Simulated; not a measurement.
Starting geometry of a relaxation: [HgCl]+, multiplicity 3.

```xyz
2

Hg    -0.6334    -0.6447    -0.6578
Cl     0.6334     0.6447     0.6578
```
Charge +1, spin multiplicity 3.

Describe the outcome of relaxing it with PBE0/def2-TZVP with def2 ECPs, unrestricted.

After 5 energy evaluations the energy has fallen by 61.1 kJ/mol and the intended bonds are there. The end point (C∞v): minimum.

Final geometry:
```xyz
2

Hg    -0.7755    -0.7893    -0.8053
Cl     0.7755     0.7893     0.8053
```

At this level the state lies 117.0 kJ/mol above the end found at multiplicity 1. At the end point <S²> = 2.01. Spin–orbit coupling is left out, which matters for heavy atoms. Bonds are judged by distance (1.2 times the sum of covalent radii, 1.32 for bridging hydrogen, 1.5 where pieces are held stiffly; atoms across a flat four-ring of two O, N, S or halogen bridges, and doubly bridged s-block atoms, are not joined).
